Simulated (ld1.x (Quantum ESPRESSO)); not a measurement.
**How hard is this Am TM potential?**

- Element: americium (Am)
- Generator: ld1.x (Quantum ESPRESSO) 7.5
- Type: norm-conserving Troullier–Martins (Kleinman–Bylander form)
- Functional: PBE
- Relativity: fully relativistic
- Frozen core: [Xe] 4f14 5d10 5f7
- Valence charge: 10
- Reference configuration: 6s2 6p6 6d1 7s1 7p0
- Partial waves: 6p (bound): rc 2.55 bohr; 6d (bound): rc 2.90 bohr; 6s (bound): rc 1.65 bohr
- Local potential: the s channel
- Core correction: Bessel-smoothed model core inside 0.75 bohr

Open shells are filled in proportion to 2j + 1 (rel_dist='average').

Occupied shells without a wave of their own: 7s. They enter only through the test configuration that unscreens the potential, and ld1.x also counts them in the model core charge.

The pseudo-atom Hamiltonian at the reference potential is diagonalised in spherical Bessel functions j_l(qr) that vanish at 20 bohr, with q² up to the cutoff. All-electron valence levels (Ry): 6p1/2 -2.2451, 7p1/2 -0.0977, 6p3/2 -1.4699, 7p3/2 -0.0638, 6d3/2 -0.0942, 6d5/2 -0.0669, 6s -3.6845, 7s -0.2775.

How do the lowest levels (Ry) of each channel move with the cutoff, and are there ghosts?

```csv
cutoff (Ry),p1/2 #1,p1/2 #2,p1/2 #3,p1/2 #4,p3/2 #1,p3/2 #2,d3/2 #1,d3/2 #2,d5/2 #1,s #1,s #2,f #1,Σ f·Δε (mRy)
8,-2.1853,-0.0912,0.0351,0.1688,-1.4591,-0.0633,-0.0849,0.0425,-0.0619,-3.1208,-0.2254,0.0818,1350.2
12,-2.2400,-0.1068,0.0291,0.1576,-1.4641,-0.0641,-0.0921,0.0415,-0.0652,-3.4003,-0.2483,0.0817,634.3
18,-12.2108,-2.2422,-0.0948,0.0338,-1.4683,-0.0643,-0.0924,0.0414,-0.0652,-3.6150,-0.2736,0.0817,158.0
25,-40.2201,-2.2447,-0.0982,0.0326,-1.4692,-0.0644,-0.0924,0.0414,-0.0653,-3.6453,-0.2798,0.0817,82.5
35,-58.9527,-2.2449,-0.0989,0.0323,-1.4693,-0.0644,-0.0924,0.0414,-0.0653,-3.6532,-0.2804,0.0817,65.4
40,-60.0048,-2.2449,-0.0989,0.0323,-1.4693,-0.0644,-0.0924,0.0414,-0.0653,-3.6656,-0.2812,0.0817,39.7
50,-60.3931,-2.2449,-0.0990,0.0323,-1.4693,-0.0644,-0.0924,0.0414,-0.0653,-3.6801,-0.2827,0.0817,9.2
60,-61.9263,-2.2449,-0.0990,0.0322,-1.4693,-0.0644,-0.0924,0.0414,-0.0653,-3.6826,-0.2832,0.0817,3.8
80,-63.9205,-2.2449,-0.0990,0.0322,-1.4693,-0.0644,-0.0924,0.0414,-0.0653,-3.6832,-0.2832,0.0817,2.6
100,-63.9850,-2.2449,-0.0990,0.0322,-1.4693,-0.0644,-0.0924,0.0414,-0.0653,-3.6843,-0.2833,0.0817,0.4
120,-64.0927,-2.2449,-0.0990,0.0322,-1.4693,-0.0644,-0.0924,0.0414,-0.0653,-3.6844,-0.2833,0.0817,0.2
400,-64.1203,-2.2449,-0.0990,0.0322,-1.4693,-0.0644,-0.0924,0.0414,-0.0653,-3.6844,-0.2833,0.0817,0.0
```

Result: ghost state, extra bound levels that the all-electron valence spectrum of the same l lacks: p1/2 at -872.4 eV (a true bound ghost makes a file unfit for plane-wave use); 10 mRy is reached at 50 Ry and 1 mRy at 100 Ry.

Note: ghost state, extra bound levels that the all-electron valence spectrum of the same l lacks: p1/2 at -872.4 eV. A true bound ghost makes a file unfit for plane-wave use. ld1.x takes every shell without a wave as core, so the model core holds the 7s electrons as well and exchange and correlation see them twice. This cancels in the reference configuration, but the file is broken for other ones, and its errors say nothing about a proper core correction. Its largest configuration-test error is -905 meV.

Timing: the calculation behind this took 4.2 s (wall time) on one thread (processor not recorded).
